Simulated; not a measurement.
The seaborgium ion Sg8+, 98 electrons, occupied as [Rn] 5f12. All-electron calculation, scalar-relativistic Kohn-Sham, LB94 model potential, spin-polarised, spherical densities, finite nucleus; open shells are filled with parallel spins first (spin-orbit coupling, left out, can overturn this in heavy ions); Fermi nuclear charge, rms radius 5.97 fm (estimated from 0.836 A^(1/3) + 0.57 fm). Program: a radial shooting solver on a logarithmic mesh with Libxc functionals.

Unscreened Slater integrals over Kohn-Sham orbitals (hartree). They are taken over the spin-up orbitals. Empty in this configuration: 6d.

F0(5f,5f): 1.1061
F2(5f,5f): 0.56449
F4(5f,5f): 0.37559
F6(5f,5f): 0.27865
F0(5f,6p): 0.82607
F2(5f,6p): 0.34843
G2(5f,6p): 0.18017
G4(5f,6p): 0.14258
F0(5f,6s): 0.94754
G3(5f,6s): 0.26226
F0(5f,6d): 0.68798
F2(5f,6d): 0.23672
F4(5f,6d): 0.12559
G1(5f,6d): 0.090589
G3(5f,6d): 0.081901
G5(5f,6d): 0.066332
F0(6p,6p): 0.71535
F2(6p,6p): 0.39543
F0(6p,6s): 0.77490
G1(6p,6s): 0.47142
F0(6p,6d): 0.62665
F2(6p,6d): 0.32649
G1(6p,6d): 0.37496
G3(6p,6d): 0.24058
F0(6s,6s): 0.86323
F0(6s,6d): 0.65946
G2(6s,6d): 0.19439
F0(6d,6d): 0.57075
F2(6d,6d): 0.31565
F4(6d,6d): 0.21757

Derived for the open shells (J is the average intra-shell exchange parameter used in DFT+U). 5f: F4/F2 = 0.665, F6/F2 = 0.494, J = (286 F2 + 195 F4 + 250 F6)/6435 = 0.04730 hartree.

The run behind this needed 0.45 s on one thread (processor not recorded).
